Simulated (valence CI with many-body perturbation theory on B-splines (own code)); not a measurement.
E1 transitions of Mt¹⁰⁴⁺

Level of theory: relativistic CI+MBPT: three valence electrons over a frozen Dirac-Fock core [He], radial functions for each j: 11 s, 11 p, 9 d, 7 f, 5 g, 2 h, 1 i, with the one-electron correlation potential Σ1, the two-electron term Σ2, the three-electron term Σ3, Breit, model QED; selected CI, second order for the rest (own B-spline code, finite nucleus).

No measured spectrum was set against this ion. As an estimate, large intervals hold to a few tenths of a per cent, small ones and those within an open d or f shell to about a per cent.

Lines 151 to 200 of 275 in falling wavelength, among levels below 328150 × 10³ cm⁻¹, chosen from the strongest by gf and those to the six lowest levels. Wavelengths and rates use the calculated energies. Electric multipoles are in the length gauge, E1 and E2 with the static RPA response of the core. Weak lines are less certain than strong ones. Lines between different terms over intervals too small for the method are left out, as are lines whose strength nearly cancels.

Levels are named by their leading jj configuration (3d3/2^4 stands for four electrons in 3d with j = 3/2), which in mixed levels can hold well under half, so a name can repeat and another be missing. Letters in brackets count levels of one name in rising energy.

| λ vac (Å) | Upper | Lower | A (s⁻¹) | S (a.u.) |
| --- | --- | --- | --- | --- |
| 0.6664 | (2s 2p1/2 3s) J=3/2 | (2s 2p1/2 2p3/2) J=3/2 [b] | 3.05e+14 | 1.78e-04 |
| 0.6657 | (2s 2p3/2 3s) J=3/2 [a] | (2s 2p3/2^2) J=1/2 | 6.50e+14 | 3.79e-04 |
| 0.6647 | (2p1/2^2 3s) J=1/2 | (2p1/2^2 2p3/2) J=3/2 | 1.93e+15 | 5.61e-04 |
| 0.6637 | (2s 2p1/2 3s) J=1/2 [b] | (2s 2p1/2 2p3/2) J=3/2 [b] | 1.15e+15 | 3.31e-04 |
| 0.6629 | (2p1/2 2p3/2 3s) J=5/2 | (2p1/2 2p3/2^2) J=5/2 | 9.14e+14 | 7.89e-04 |
| 0.6628 | (2p1/2 2p3/2 3s) J=3/2 [a] | (2p1/2 2p3/2^2) J=3/2 | 8.57e+14 | 4.93e-04 |
| 0.6624 | (2p1/2 2p3/2 3s) J=3/2 [b] | (2p1/2 2p3/2^2) J=5/2 | 1.42e+15 | 8.15e-04 |
| 0.6622 | (2p1/2 2p3/2 3s) J=1/2 | (2p1/2 2p3/2^2) J=3/2 | 1.60e+15 | 4.59e-04 |
| 0.6615 | (2s 2p3/2 3s) J=1/2 | (2s 2p3/2^2) J=3/2 | 1.64e+15 | 4.69e-04 |
| 0.6613 | (2s 2p1/2 3s) J=3/2 | (2s 2p1/2 2p3/2) J=5/2 | 1.49e+15 | 8.49e-04 |
| 0.6611 | (2s 2p1/2 3s) J=1/2 [a] | (2s 2p1/2 2p3/2) J=3/2 [a] | 1.71e+15 | 4.88e-04 |
| 0.6607 | (2s 2p3/2 3s) J=3/2 [b] | (2s 2p3/2^2) J=3/2 | 8.66e+14 | 4.93e-04 |
| 0.6607 | (2s 2p3/2 3s) J=5/2 | (2s 2p3/2^2) J=5/2 | 9.31e+14 | 7.95e-04 |
| 0.6604 | (2s^2 3s) J=1/2 | (2s^2 2p3/2) J=3/2 | 1.96e+15 | 5.56e-04 |
| 0.6600 | (2s 2p1/2 3s) J=3/2 | (2s 2p1/2 2p3/2) J=3/2 [a] | 1.26e+14 | 7.17e-05 |
| 0.6588 | (2s 2p3/2 3s) J=3/2 [a] | (2s 2p3/2^2) J=5/2 | 1.48e+15 | 8.34e-04 |
| 0.5712 | (2s 2p1/2 3d3/2) J=3/2 [a] | (2s 2p1/2 2p3/2) J=3/2 [b] | 5.72e+14 | 2.11e-04 |
| 0.5704 | (2s 2p1/2 3d3/2) J=5/2 | (2s 2p1/2 2p3/2) J=3/2 [b] | 1.17e+14 | 6.44e-05 |
| 0.5699 | (2p1/2^2 3d3/2) J=3/2 | (2p1/2^2 2p3/2) J=3/2 | 1.29e+15 | 4.71e-04 |
| 0.5698 | (2s 2p1/2 3d3/2) J=3/2 [b] | (2s 2p1/2 2p3/2) J=3/2 [b] | 2.72e+14 | 9.95e-05 |
| 0.5696 | (2s 2p1/2 3d3/2) J=1/2 | (2s 2p1/2 2p3/2) J=3/2 [b] | 3.94e+14 | 7.19e-05 |
| 0.5675 | (2s 2p1/2 3d3/2) J=3/2 [a] | (2s 2p1/2 2p3/2) J=5/2 | 2.32e+13 | 8.36e-06 |
| 0.5666 | (2s 2p1/2 3d3/2) J=5/2 | (2s 2p1/2 2p3/2) J=5/2 | 1.15e+15 | 6.18e-04 |
| 0.5665 | (2s 2p1/2 3d3/2) J=3/2 [a] | (2s 2p1/2 2p3/2) J=3/2 [a] | 6.68e+14 | 2.40e-04 |
| 0.5661 | (2s 2p1/2 3d3/2) J=3/2 [b] | (2s 2p1/2 2p3/2) J=5/2 | 2.93e+14 | 1.05e-04 |
| 0.5656 | (2s 2p1/2 3d3/2) J=5/2 | (2s 2p1/2 2p3/2) J=3/2 [a] | 6.79e+13 | 3.64e-05 |
| 0.5656 | (2s^2 3d3/2) J=3/2 | (2s^2 2p3/2) J=3/2 | 1.32e+15 | 4.71e-04 |
| 0.5651 | (2s 2p1/2 3d3/2) J=3/2 [b] | (2s 2p1/2 2p3/2) J=3/2 [a] | 5.14e+14 | 1.83e-04 |
| 0.5649 | (2s 2p1/2 3d3/2) J=1/2 | (2s 2p1/2 2p3/2) J=3/2 [a] | 1.72e+14 | 3.06e-05 |
| 0.5584 | (2p1/2^2 3p3/2) J=3/2 | (2s 2p1/2 2p3/2) J=3/2 [b] | 1.48e+13 | 5.08e-06 |
| 0.5553 | (2s 2p1/2 3d5/2) J=5/2 [a] | (2s 2p1/2 2p3/2) J=3/2 [b] | 7.94e+14 | 4.03e-04 |
| 0.5541 | (2s 2p1/2 3d5/2) J=5/2 [b] | (2s 2p1/2 2p3/2) J=3/2 [b] | 6.09e+15 | 3.07e-03 |
| 0.5541 | (2p1/2^2 3d5/2) J=5/2 | (2p1/2^2 2p3/2) J=3/2 | 7.71e+15 | 3.88e-03 |
| 0.5540 | (2s 2p1/2 3d5/2) J=3/2 | (2s 2p1/2 2p3/2) J=1/2 | 5.80e+15 | 1.95e-03 |
| 0.5539 | (2s 2p1/2 3d5/2) J=3/2 | (2s 2p1/2 2p3/2) J=3/2 [b] | 1.33e+15 | 4.45e-04 |
| 0.5518 | (2s 2p1/2 3d5/2) J=5/2 [a] | (2s 2p1/2 2p3/2) J=5/2 | 9.42e+13 | 4.69e-05 |
| 0.5509 | (2s 2p1/2 3d5/2) J=7/2 | (2s 2p1/2 2p3/2) J=5/2 | 7.80e+15 | 5.15e-03 |
| 0.5509 | (2s 2p1/2 3d5/2) J=5/2 [a] | (2s 2p1/2 2p3/2) J=3/2 [a] | 6.95e+15 | 3.44e-03 |
| 0.5505 | (2s 2p1/2 3d5/2) J=5/2 [b] | (2s 2p1/2 2p3/2) J=5/2 | 1.12e+15 | 5.54e-04 |
| 0.5503 | (2s 2p1/2 3d5/2) J=3/2 | (2s 2p1/2 2p3/2) J=5/2 | 7.40e+13 | 2.44e-05 |
| 0.5501 | (2s^2 3d5/2) J=5/2 | (2s^2 2p3/2) J=3/2 | 7.86e+15 | 3.88e-03 |
| 0.5496 | (2s 2p1/2 3d5/2) J=5/2 [b] | (2s 2p1/2 2p3/2) J=3/2 [a] | 5.45e+14 | 2.68e-04 |
| 0.5494 | (2s 2p1/2 3d5/2) J=3/2 | (2s 2p1/2 2p3/2) J=3/2 [a] | 4.96e+14 | 1.62e-04 |
| 0.4404 | (2s 2p1/2 4s) J=1/2 [a] | (2s 2p1/2 2p3/2) J=3/2 [b] | 9.10e+13 | 7.67e-06 |
| 0.4398 | (2s 2p1/2 4s) J=3/2 | (2s 2p1/2 2p3/2) J=3/2 [b] | 9.87e+13 | 1.66e-05 |
| 0.4395 | (2s 2p1/2 4s) J=1/2 [b] | (2s 2p1/2 2p3/2) J=3/2 [b] | 3.41e+14 | 2.86e-05 |
| 0.4375 | (2s 2p1/2 4s) J=1/2 [a] | (2s 2p1/2 2p3/2) J=3/2 [a] | 5.95e+14 | 4.92e-05 |
| 0.4375 | (2s 2p1/2 4s) J=3/2 | (2s 2p1/2 2p3/2) J=5/2 | 5.29e+14 | 8.75e-05 |
| 0.4371 | (2s^2 4s) J=1/2 | (2s^2 2p3/2) J=3/2 | 7.12e+14 | 5.87e-05 |
| 0.4370 | (2s 2p1/2 4s) J=3/2 | (2s 2p1/2 2p3/2) J=3/2 [a] | 4.99e+13 | 8.21e-06 |

The run behind this took 92 s of wall time on one thread of Intel Xeon Platinum 8488C (Sapphire Rapids). The host was shared with other jobs, which can slow a run.
